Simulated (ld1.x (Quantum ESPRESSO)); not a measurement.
**PBE ultrasoft dataset for Ga, scalar-relativistic all-electron reference.**

ld1.x (Quantum ESPRESSO) 7.5 input, shortened:

```
&input
   title='Ga', zed=31., rel=1, dft='PBE', iswitch=3,
   config='[Ar] 3d10 4s2 4p1 4f-2'
 /
 &inputp
   pseudotype=3, tm=.true., lloc=-1, rcloc=1.10,
   nlcc=.true., new_core_ps=.true., rcore=0.70
 /
8
4S  1  0   2.00   0.00  1.25  1.45  0.0
4S  1  0   0.00   2.25  1.25  1.45  0.0
4P  2  1   1.00   0.00  2.30  2.70  0.0
4P  2  1   0.00   1.60  2.30  2.70  0.0
3D  3  2  10.00   0.00  0.70  0.75  0.0
3D  3  2   0.00   3.45  0.70  0.75  0.0
4F  4  3  -2.00  -0.05  2.30  2.70  0.0
4F  4  3  -2.00   2.15  2.30  2.70  0.0
 &test
   configts(1)='3d10 4s2 4p1'
 /
```

All-electron outer shells of the reference configuration (PBE, scalar-relativistic, ld1.x):

```
shell  level (eV)  outermost node (bohr)  outermost maximum (bohr)
   3s     -148.13                   0.27                      0.56
   3p      -98.86                   0.24                      0.56
   3d      -19.15                      –                      0.53
   4s       -8.95                   0.81                      1.90
   4p       -2.58                   0.87                      2.53
```

**Question.** Does this generation succeed?

**Answer.** No. ld1.x (Quantum ESPRESSO) 7.5 stopped with "run_pseudo: Errors in PS-KS equation": the pseudo-atom solver did not find the valence states with the expected number of nodes, which is the usual sign of a ghost state. Before that it printed "Warning: n=1, l=0 expected 0 nodes, found 1".

The calculation behind this lasted 0.92 s of wall time on one thread (processor not recorded).
